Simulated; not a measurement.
Two structures of CH₁₁BN₂, closed shell, reached by relaxing down either side of one saddle point (PBE0-D4/def2-TZVP). Energies are electronic, without zero-point energy. Basis: def2-TZVPP and def2-QZVPP; cores frozen in the correlated methods. Extrapolation: Hartree–Fock as exp(−7.88 √X), correlation as X^−2.97. First:

```xyz
15
angstrom
B -1.0651 0.0294 -0.6801
C -0.0567 -1.0137 -1.3792
H -1.9309 0.4482 -1.4275
H -1.5549 -0.3803 0.3653
H 0.4414 1.0647 0.5357
N -0.1980 1.3377 -0.2299
H 0.2743 -0.7314 1.7414
N 1.0540 -0.1151 1.9532
H -0.5971 -1.9133 -1.6894
H 0.4123 -0.6127 -2.2880
H 0.7596 -1.3547 -0.7278
H 0.3426 1.7046 -1.0065
H -0.8042 2.0779 0.1056
H 1.9047 -0.6378 1.7845
H 1.0182 0.0964 2.9426
```

Second:

```
atom    x (Å)    y (Å)    z (Å)
  B1  -1.8990   1.3078  -0.4098
  C2   0.6913  -1.7414  -1.3416
  H3  -2.1825   0.1879  -0.0818
  H4  -2.6221   1.9469  -1.1222
  H5   0.4406  -0.2343   2.6160
  N6  -0.7182   1.8589   0.0472
  H7   1.1789  -0.7693  -1.4089
  N8   1.0073   0.0292   1.8191
  H9  -0.2968  -1.6147  -0.9001
 H10   0.5886  -2.1641  -2.3405
 H11   1.2907  -2.4185  -0.7311
 H12  -0.0704   1.3612   0.6545
 H13  -0.4310   2.7929  -0.1923
 H14   1.9337   0.2453   2.1656
 H15   1.0891  -0.7880   1.2258
```

Task: Which bonds change from the first to the second?

Result: CH₅B ([BH2][CH3]) + NH₃ + NH₃ → BNH₄ ([BH2][NH2]) + CH₄ + NH₃; bonds formed: C2–H7, H5–N8; dative contacts that become bonds: B1–N6; bonds broken: B1–C2, H5–N6, H7–N8.

Task: Give the saddle point's structure and its height above each. (To be estimated.)

Result: Computed: 48.47 kcal/mol above the first and 54.57 kcal/mol above the second (CCSD(T) at an estimated basis limit (MP2 extrapolated from triple and quadruple zeta, plus CCSD(T) − MP2 in triple zeta)).
```
15
angstrom
B -0.9859 0.2660 -0.4556
C 0.1211 -1.1359 -0.9360
H -1.6711 0.2084 -1.4536
H -1.6057 -0.0450 0.5445
H 0.7833 0.7955 1.1647
N -0.2077 1.5614 -0.2336
H 0.3312 -0.6412 0.3294
N 0.8978 -0.1818 1.4996
H -0.6783 -1.8191 -1.2159
H 0.5674 -0.6957 -1.8281
H 0.9093 -1.7824 -0.5166
H 0.1403 1.9719 -1.0911
H -0.8052 2.2596 0.1914
H 1.8656 -0.4147 1.6762
H 0.3381 -0.3472 2.3246
```

The T1 diagnostic stays at or below 0.011. The end structure is not quite a true minimum (one mode of 36i cm⁻¹).

The step is the kind of exchange with an N–H group that builds nitride films in atomic layer and chemical vapour deposition.

Labels in which every atom is bracketed show which atoms are joined, not bond orders.

For scale, one of the runs: CCSD(T)/def2-TZVPP, 278 basis functions, launched by `dft run in.yaml --threads 8 --pin off --events-out ev --progress --plain --max-ram 19148MiB`. Time: 60 s of wall clock on 8 CPU threads of an Intel Xeon Platinum 8488C; the host was shared. Peak host memory: 8.2 GiB.
